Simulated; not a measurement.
# Molecular dynamics of BrH5Sn

Input file:

```yaml
crystal:
  periodic: [false, false, false]
  atoms:
    - { symbol: Sn, position_ang: [-0.183847, -7.0e-06, -0.138659] }
    - { symbol: H, position_ang: [-0.035691, 6.0e-05, 1.883439] }
    - { symbol: H, position_ang: [1.558996, -4.1e-05, -0.030113] }
    - { symbol: H, position_ang: [-0.686231, 1.497164, -0.815173] }
    - { symbol: H, position_ang: [-0.686259, -1.497142, -0.815234] }
    - { symbol: Br, position_ang: [-2.747151, -6.0e-05, 1.391797] }
    - { symbol: H, position_ang: [-0.971517, 2.7e-05, 1.932041] }
basis:
  gaussian: { orbitals: def2-SVP }
hamiltonian:
  xc: pbe
md:
  timestep: 0.5
  n_steps: 200
  ensemble: nve
  temperature: 100.0
  initial_velocities: maxwell_boltzmann
  seed: 11647
```

Launched with:

```bash
$ dft run input.yaml --threads 2 --pin off --max-ram 3072MiB --backend cpu --events-out ev --progress --plain --runs-dir out
```

It starts at the highest image of a converged band. Of that band: A vibrational analysis at the climbing image gives one clearly imaginary mode, 889i cm⁻¹, and a faint second one (31i cm⁻¹) that may be numerical noise or a soft torsion: probably a first-order saddle point.

Output, in part (one step line in 3, the closing report, with atoms numbered from 0):

```
md step     0: t =     0.00 fs  T =   100.0 K  F+E_penalty+E_count = -75937.55221812 eV  E_kin = 0.064630 eV  conserved = -75937.48758812 eV  (24 SCF iters)
md step     3: t =     1.50 fs  T =    94.5 K  F+E_penalty+E_count = -75937.54862150 eV  E_kin = 0.061056 eV  conserved = -75937.48756551 eV  (27 SCF iters)
md step     6: t =     3.00 fs  T =    81.3 K  F+E_penalty+E_count = -75937.54004988 eV  E_kin = 0.052526 eV  conserved = -75937.48752382 eV  (28 SCF iters)
md step     9: t =     4.50 fs  T =    68.9 K  F+E_penalty+E_count = -75937.53205096 eV  E_kin = 0.044555 eV  conserved = -75937.48749635 eV  (21 SCF iters)
md step    12: t =     6.00 fs  T =    63.3 K  F+E_penalty+E_count = -75937.52841012 eV  E_kin = 0.040911 eV  conserved = -75937.48749887 eV  (21 SCF iters)
md step    15: t =     7.50 fs  T =    63.9 K  F+E_penalty+E_count = -75937.52882941 eV  E_kin = 0.041304 eV  conserved = -75937.48752516 eV  (28 SCF iters)
md step    18: t =     9.00 fs  T =    65.4 K  F+E_penalty+E_count = -75937.52981166 eV  E_kin = 0.042261 eV  conserved = -75937.48755110 eV  (26 SCF iters)
md step    21: t =    10.50 fs  T =    62.7 K  F+E_penalty+E_count = -75937.52806425 eV  E_kin = 0.040516 eV  conserved = -75937.48754818 eV  (26 SCF iters)
md step    24: t =    12.00 fs  T =    56.9 K  F+E_penalty+E_count = -75937.52428902 eV  E_kin = 0.036781 eV  conserved = -75937.48750810 eV  (26 SCF iters)
md step    27: t =    13.50 fs  T =    56.5 K  F+E_penalty+E_count = -75937.52400265 eV  E_kin = 0.036542 eV  conserved = -75937.48746084 eV  (26 SCF iters)
md step    30: t =    15.00 fs  T =    71.3 K  F+E_penalty+E_count = -75937.53351663 eV  E_kin = 0.046069 eV  conserved = -75937.48744798 eV  (22 SCF iters)
md step    33: t =    16.50 fs  T =   104.0 K  F+E_penalty+E_count = -75937.55468147 eV  E_kin = 0.067211 eV  conserved = -75937.48747029 eV  (26 SCF iters)
md step    36: t =    18.00 fs  T =   150.6 K  F+E_penalty+E_count = -75937.58484275 eV  E_kin = 0.097355 eV  conserved = -75937.48748807 eV  (26 SCF iters)
md step    39: t =    19.50 fs  T =   208.0 K  F+E_penalty+E_count = -75937.62189123 eV  E_kin = 0.134413 eV  conserved = -75937.48747846 eV  (25 SCF iters)
md step    42: t =    21.00 fs  T =   278.8 K  F+E_penalty+E_count = -75937.66765319 eV  E_kin = 0.180204 eV  conserved = -75937.48744966 eV  (26 SCF iters)
md step    45: t =    22.50 fs  T =   371.8 K  F+E_penalty+E_count = -75937.72767642 eV  E_kin = 0.240271 eV  conserved = -75937.48740504 eV  (26 SCF iters)
md step    48: t =    24.00 fs  T =   498.7 K  F+E_penalty+E_count = -75937.80968854 eV  E_kin = 0.322284 eV  conserved = -75937.48740438 eV  (27 SCF iters)
md step    51: t =    25.50 fs  T =   660.8 K  F+E_penalty+E_count = -75937.91460982 eV  E_kin = 0.427100 eV  conserved = -75937.48750979 eV  (27 SCF iters)
md step    54: t =    27.00 fs  T =   839.8 K  F+E_penalty+E_count = -75938.03032674 eV  E_kin = 0.542732 eV  conserved = -75937.48759445 eV  (27 SCF iters)
md step    57: t =    28.50 fs  T =  1018.0 K  F+E_penalty+E_count = -75938.14556592 eV  E_kin = 0.657924 eV  conserved = -75937.48764153 eV  (27 SCF iters)
md step    60: t =    30.00 fs  T =  1184.9 K  F+E_penalty+E_count = -75938.25344849 eV  E_kin = 0.765771 eV  conserved = -75937.48767792 eV  (27 SCF iters)
md step    63: t =    31.50 fs  T =  1334.9 K  F+E_penalty+E_count = -75938.35035097 eV  E_kin = 0.862749 eV  conserved = -75937.48760176 eV  (25 SCF iters)
md step    66: t =    33.00 fs  T =  1479.6 K  F+E_penalty+E_count = -75938.44387909 eV  E_kin = 0.956289 eV  conserved = -75937.48759006 eV  (26 SCF iters)
md step    69: t =    34.50 fs  T =  1620.0 K  F+E_penalty+E_count = -75938.53467542 eV  E_kin = 1.047033 eV  conserved = -75937.48764235 eV  (26 SCF iters)
md step    72: t =    36.00 fs  T =  1746.7 K  F+E_penalty+E_count = -75938.61648830 eV  E_kin = 1.128863 eV  conserved = -75937.48762507 eV  (26 SCF iters)
md step    75: t =    37.50 fs  T =  1860.0 K  F+E_penalty+E_count = -75938.68978636 eV  E_kin = 1.202136 eV  conserved = -75937.48765038 eV  (26 SCF iters)
md step    78: t =    39.00 fs  T =  1957.9 K  F+E_penalty+E_count = -75938.75297107 eV  E_kin = 1.265369 eV  conserved = -75937.48760224 eV  (26 SCF iters)
md step    81: t =    40.50 fs  T =  2049.8 K  F+E_penalty+E_count = -75938.81234737 eV  E_kin = 1.324789 eV  conserved = -75937.48755858 eV  (27 SCF iters)
md step    84: t =    42.00 fs  T =  2143.5 K  F+E_penalty+E_count = -75938.87296399 eV  E_kin = 1.385349 eV  conserved = -75937.48761523 eV  (25 SCF iters)
md step    87: t =    43.50 fs  T =  2230.6 K  F+E_penalty+E_count = -75938.92925500 eV  E_kin = 1.441644 eV  conserved = -75937.48761139 eV  (26 SCF iters)
md step    90: t =    45.00 fs  T =  2308.0 K  F+E_penalty+E_count = -75938.97932226 eV  E_kin = 1.491646 eV  conserved = -75937.48767669 eV  (26 SCF iters)
md step    93: t =    46.50 fs  T =  2363.2 K  F+E_penalty+E_count = -75939.01504571 eV  E_kin = 1.527352 eV  conserved = -75937.48769345 eV  (25 SCF iters)
md step    96: t =    48.00 fs  T =  2393.4 K  F+E_penalty+E_count = -75939.03448757 eV  E_kin = 1.546876 eV  conserved = -75937.48761111 eV  (24 SCF iters)
md step    99: t =    49.50 fs  T =  2411.1 K  F+E_penalty+E_count = -75939.04594049 eV  E_kin = 1.558324 eV  conserved = -75937.48761647 eV  (26 SCF iters)
md step   102: t =    51.00 fs  T =  2418.4 K  F+E_penalty+E_count = -75939.05057493 eV  E_kin = 1.562995 eV  conserved = -75937.48757966 eV  (26 SCF iters)
md step   105: t =    52.50 fs  T =  2420.2 K  F+E_penalty+E_count = -75939.05179479 eV  E_kin = 1.564182 eV  conserved = -75937.48761265 eV  (26 SCF iters)
md step   108: t =    54.00 fs  T =  2411.1 K  F+E_penalty+E_count = -75939.04595706 eV  E_kin = 1.558310 eV  conserved = -75937.48764704 eV  (27 SCF iters)
md step   111: t =    55.50 fs  T =  2387.1 K  F+E_penalty+E_count = -75939.03031637 eV  E_kin = 1.542753 eV  conserved = -75937.48756335 eV  (26 SCF iters)
md step   114: t =    57.00 fs  T =  2361.6 K  F+E_penalty+E_count = -75939.01385780 eV  E_kin = 1.526296 eV  conserved = -75937.48756206 eV  (26 SCF iters)
md step   117: t =    58.50 fs  T =  2339.0 K  F+E_penalty+E_count = -75938.99918967 eV  E_kin = 1.511676 eV  conserved = -75937.48751359 eV  (26 SCF iters)
md step   120: t =    60.00 fs  T =  2327.5 K  F+E_penalty+E_count = -75938.99179691 eV  E_kin = 1.504285 eV  conserved = -75937.48751153 eV  (27 SCF iters)
md step   123: t =    61.50 fs  T =  2327.1 K  F+E_penalty+E_count = -75938.99156778 eV  E_kin = 1.503981 eV  conserved = -75937.48758697 eV  (27 SCF iters)
md step   126: t =    63.00 fs  T =  2325.7 K  F+E_penalty+E_count = -75938.99064691 eV  E_kin = 1.503086 eV  conserved = -75937.48756055 eV  (27 SCF iters)
md step   129: t =    64.50 fs  T =  2325.4 K  F+E_penalty+E_count = -75938.99048297 eV  E_kin = 1.502901 eV  conserved = -75937.48758242 eV  (27 SCF iters)
md step   132: t =    66.00 fs  T =  2324.8 K  F+E_penalty+E_count = -75938.99006717 eV  E_kin = 1.502524 eV  conserved = -75937.48754284 eV  (27 SCF iters)
md step   135: t =    67.50 fs  T =  2331.3 K  F+E_penalty+E_count = -75938.99420204 eV  E_kin = 1.506696 eV  conserved = -75937.48750627 eV  (26 SCF iters)
md step   138: t =    69.00 fs  T =  2349.8 K  F+E_penalty+E_count = -75939.00625202 eV  E_kin = 1.518650 eV  conserved = -75937.48760251 eV  (26 SCF iters)
md step   141: t =    70.50 fs  T =  2364.6 K  F+E_penalty+E_count = -75939.01583414 eV  E_kin = 1.528212 eV  conserved = -75937.48762166 eV  (25 SCF iters)
md step   144: t =    72.00 fs  T =  2369.2 K  F+E_penalty+E_count = -75939.01884963 eV  E_kin = 1.531193 eV  conserved = -75937.48765673 eV  (24 SCF iters)
md step   147: t =    73.50 fs  T =  2357.9 K  F+E_penalty+E_count = -75939.01154464 eV  E_kin = 1.523898 eV  conserved = -75937.48764704 eV  (24 SCF iters)
md step   150: t =    75.00 fs  T =  2334.1 K  F+E_penalty+E_count = -75938.99607191 eV  E_kin = 1.508504 eV  conserved = -75937.48756822 eV  (26 SCF iters)
md step   153: t =    76.50 fs  T =  2311.4 K  F+E_penalty+E_count = -75938.98148586 eV  E_kin = 1.493889 eV  conserved = -75937.48759715 eV  (25 SCF iters)
md step   156: t =    78.00 fs  T =  2288.0 K  F+E_penalty+E_count = -75938.96634022 eV  E_kin = 1.478756 eV  conserved = -75937.48758392 eV  (26 SCF iters)
md step   159: t =    79.50 fs  T =  2264.7 K  F+E_penalty+E_count = -75938.95130543 eV  E_kin = 1.463690 eV  conserved = -75937.48761592 eV  (25 SCF iters)
md step   162: t =    81.00 fs  T =  2234.5 K  F+E_penalty+E_count = -75938.93186721 eV  E_kin = 1.444185 eV  conserved = -75937.48768177 eV  (26 SCF iters)
md step   165: t =    82.50 fs  T =  2186.4 K  F+E_penalty+E_count = -75938.90068781 eV  E_kin = 1.413055 eV  conserved = -75937.48763259 eV  (25 SCF iters)
md step   168: t =    84.00 fs  T =  2126.7 K  F+E_penalty+E_count = -75938.86212946 eV  E_kin = 1.374501 eV  conserved = -75937.48762810 eV  (25 SCF iters)
md step   171: t =    85.50 fs  T =  2058.9 K  F+E_penalty+E_count = -75938.81826128 eV  E_kin = 1.330687 eV  conserved = -75937.48757439 eV  (23 SCF iters)
md step   174: t =    87.00 fs  T =  1993.2 K  F+E_penalty+E_count = -75938.77574399 eV  E_kin = 1.288196 eV  conserved = -75937.48754810 eV  (25 SCF iters)
md step   177: t =    88.50 fs  T =  1933.3 K  F+E_penalty+E_count = -75938.73713476 eV  E_kin = 1.249511 eV  conserved = -75937.48762408 eV  (25 SCF iters)
md step   180: t =    90.00 fs  T =  1868.2 K  F+E_penalty+E_count = -75938.69499468 eV  E_kin = 1.207406 eV  conserved = -75937.48758836 eV  (25 SCF iters)
md step   183: t =    91.50 fs  T =  1802.2 K  F+E_penalty+E_count = -75938.65232268 eV  E_kin = 1.164744 eV  conserved = -75937.48757835 eV  (25 SCF iters)
md step   186: t =    93.00 fs  T =  1739.4 K  F+E_penalty+E_count = -75938.61171361 eV  E_kin = 1.124180 eV  conserved = -75937.48753315 eV  (25 SCF iters)
md step   189: t =    94.50 fs  T =  1690.5 K  F+E_penalty+E_count = -75938.58003300 eV  E_kin = 1.092581 eV  conserved = -75937.48745182 eV  (25 SCF iters)
md step   192: t =    96.00 fs  T =  1669.4 K  F+E_penalty+E_count = -75938.56640946 eV  E_kin = 1.078913 eV  conserved = -75937.48749631 eV  (26 SCF iters)
md step   195: t =    97.50 fs  T =  1671.0 K  F+E_penalty+E_count = -75938.56743968 eV  E_kin = 1.079956 eV  conserved = -75937.48748377 eV  (25 SCF iters)
md step   198: t =    99.00 fs  T =  1695.2 K  F+E_penalty+E_count = -75938.58310596 eV  E_kin = 1.095589 eV  conserved = -75937.48751723 eV  (25 SCF iters)
md step   200: t =   100.00 fs  T =  1721.2 K  F+E_penalty+E_count = -75938.59994471 eV  E_kin = 1.112395 eV  conserved = -75937.48755009 eV  (24 SCF iters)
Total energy: -75938.59999549 eV, -2790.6920768024 hartree
Atom 0 at    -0.455936     0.014131    -0.066399 Å, force     2.238777    -0.507486    -3.156806 eV/Å
Atom 1 at     3.438303    -1.181504     8.157018 Å, force    -0.028904     0.002504    -0.008489 eV/Å
Atom 2 at     1.062609     0.519125     0.527875 Å, force    -0.017615     0.128799     0.316520 eV/Å
Atom 3 at    -1.093398     0.848326    -1.452313 Å, force     0.456482     0.343868     0.027690 eV/Å
Atom 4 at    -0.441958    -1.580484    -0.771661 Å, force     0.334656    -0.029805     0.298437 eV/Å
Atom 5 at    -2.424758     0.010650     1.129876 Å, force    -3.012237     0.064619     2.514191 eV/Å
Atom 6 at     2.701038    -1.119335     7.946553 Å, force     0.028841    -0.002498     0.008457 eV/Å
Dipole moment:     0.312525     0.055863    -0.000061 e Å
```

All steps were run. The conserved energy stayed within 0.029 meV per atom of its start (net change 0.0054 meV per atom), so the integration is sound. The kinetic energy rose, since the run started high on the potential surface and went downhill. It ends in pieces (BrH3Sn + H2), so much of that is their flight and rotation, not heat. A run of 0.1 ps of so small a system gives no equilibrium averages. The orbitals stay closed-shell, which can raise the energy where a bond breaks towards radicals; this wasn't checked here.

Between its relaxed ends the band would form Sn1–Br6, H2–H7 and break Sn1–H2, Br6–H7. These pairs go: Sn1–Br6 2.99 → 2.30 Å, H2–H7 0.94 → 0.77 Å, Sn1–H2 2.03 → 9.18 Å, Br6–H7 1.86 → 8.60 Å. In the last frame they stand as after the step (other bonds may differ from the relaxed reactants and products). It ends as BrH3Sn + H2. Pairs count as bonded within 1.25 times the sum of covalent radii (0.12 Å more for H–H).

Last frame:

```xyz
7
Properties=species:S:1:pos:R:3
Sn -0.456 0.014 -0.066
H 3.438 -1.181 8.157
H 1.063 0.519 0.528
H -1.093 0.848 -1.452
H -0.442 -1.581 -0.772
Br -2.425 0.011 1.130
H 2.701 -1.119 7.947
```

Time of the run: 3.8 min on 2 threads of Arm Neoverse V1 (shared host), peak memory 0.13 GiB.
